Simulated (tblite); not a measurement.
Parent: `[CH3:1][CH2:2][NH:3][C:4](=[O:5])[SiH2:6][NH2:7]` with C1–C2–N3–C4 -118°, C2–N3–C4–O5 -2°, N3–C4–Si6–N7 -28°, C4–Si6–N7–H -57° and 169°, C3H10N2OSi.

The geometries are computed with GFN2-xTB (gas phase). One conformer each, not checked by frequencies here.

| coordinate of the parent | value |
| --- | --- |
| C1–C2 | 1.525 Å |
| C2–N3 | 1.446 Å |
| N3–C4 | 1.351 Å |
| C4=O5 | 1.221 Å |
| C4–Si6 | 1.916 Å |
| Si6–N7 | 1.732 Å |
| C1–C2–N3 | 111.7° |
| C2–N3–C4 | 123.9° |
| N3–C4–O5 | 122.2° |
| N3–C4–Si6 | 116.1° |
| O5–C4–Si6 | 121.7° |
| C4–Si6–N7 | 104.6° |

Task: How does the shared frame change in `[CH3:1][SiH2:2][NH:3][C:4](=[O:5])[SiH2:6][NH2:7]` with C1–Si2–N3–C4 68°, Si2–N3–C4–O5 -1°, N3–C4–Si6–N7 -165°, C4–Si6–N7–H -20° and -167°, C2H10N2OSi2? Atoms pair as N3 = N3, C4 = C4, O5 = O5, Si6 = Si6, N7 = N7 (parent first).

Result: 
```json
{"parent": "N3–C4", "relative": "N3–C4", "value in the relative": "1.348 Å", "change": "-0.003"}
{"parent": "C4=O5", "relative": "C4=O5", "value in the relative": "1.224 Å", "change": "+0.003"}
{"parent": "C4–Si6", "relative": "C4–Si6", "value in the relative": "1.908 Å", "change": "-0.008"}
{"parent": "Si6–N7", "relative": "Si6–N7", "value in the relative": "1.708 Å", "change": "-0.024"}
{"parent": "N3–C4–O5", "relative": "N3–C4–O5", "value in the relative": "118.2°", "change": "-4.0"}
{"parent": "N3–C4–Si6", "relative": "N3–C4–Si6", "value in the relative": "120.1°", "change": "+4.0"}
{"parent": "O5–C4–Si6", "relative": "O5–C4–Si6", "value in the relative": "121.7°", "change": "0.0"}
{"parent": "C4–Si6–N7", "relative": "C4–Si6–N7", "value in the relative": "102.7°", "change": "-1.9"}
```

Of the parent's bonds, Si6–N7 changes most (-0.024 Å). Bonds of the relative outside the shared frame: C1–Si2 1.895, Si2–N3 1.763 Å. Point group C1 → C1.

Task: How does the shared frame change in `[CH3:1][CH2:2][NH:3][C:4](=[O:5])[SiH2:6][NH:7][CH3:8]` with C1–C2–N3–C4 112°, C2–N3–C4–O5 4°, N3–C4–Si6–N7 35°, C4–Si6–N7–C8 56°, C4H12N2OSi? Atoms pair as C1 = C1, C2 = C2, N3 = N3, C4 = C4, O5 = O5, Si6 = Si6, N7 = N7 (parent first).

Result: 
| parent | relative | value in the relative | change |
| --- | --- | --- | --- |
| C1–C2 | C1–C2 | 1.526 Å | +0.001 |
| C2–N3 | C2–N3 | 1.446 Å | 0.000 |
| N3–C4 | N3–C4 | 1.352 Å | +0.001 |
| C4=O5 | C4=O5 | 1.220 Å | -0.001 |
| C4–Si6 | C4–Si6 | 1.919 Å | +0.003 |
| Si6–N7 | Si6–N7 | 1.729 Å | -0.003 |
| C1–C2–N3 | C1–C2–N3 | 111.7° | 0.0 |
| C2–N3–C4 | C2–N3–C4 | 124.0° | +0.1 |
| N3–C4–O5 | N3–C4–O5 | 122.2° | 0.0 |
| N3–C4–Si6 | N3–C4–Si6 | 115.6° | -0.5 |
| O5–C4–Si6 | O5–C4–Si6 | 122.2° | +0.5 |
| C4–Si6–N7 | C4–Si6–N7 | 104.5° | -0.1 |

No shared bond changes by more than 0.004 Å. Bonds of the relative outside the shared frame: N7–C8 1.449 Å. Point group C1 → C1.

Task: How does the shared frame change in `[NH2:1][SiH2:2][C:3](=[O:4])[NH:5][CH2:6][SiH3:7]` with H–N1–Si2–C3 168° and 20°, N1–Si2–C3–O4 -20°, Si2–C3–N5–C6 179°, C3–N5–C6–Si7 1°, C2H10N2OSi2? Atoms pair as C2 = C6, N3 = N5, C4 = C3, O5 = O4, Si6 = Si2, N7 = N1 (parent first).

Result: 
```
   parent   relative  value in the relative  change
    C2–N3      C6–N5                1.443 Å  -0.003
    N3–C4      N5–C3                1.325 Å  -0.026
    C4=O5      C3=O4                1.236 Å  +0.015
   C4–Si6     C3–Si2                1.910 Å  -0.006
   Si6–N7     Si2–N1                1.706 Å  -0.026
 C2–N3–C4   C6–N5–C3                 120.5°    -3.4
 N3–C4–O5   N5–C3–O4                 120.1°    -2.1
N3–C4–Si6  N5–C3–Si2                 120.7°    +4.6
O5–C4–Si6  O4–C3–Si2                 119.2°    -2.5
C4–Si6–N7  C3–Si2–N1                 102.0°    -2.6
```

Of the parent's bonds, N3–C4 and Si6–N7 change most and about equally (-0.026 Å). Bonds of the relative outside the shared frame: C6–Si7 1.924 Å. Point group C1 → C1.

Run times: 4 timed runs behind this (GFN2-xTB geometry optimisation; inputs of 17 to 20 atoms) took 1.3 to 3.6 s of wall time each, on one thread of Arm Neoverse N1 or Intel Xeon at 2.5 GHz. The hosts were shared, so the times are rough.
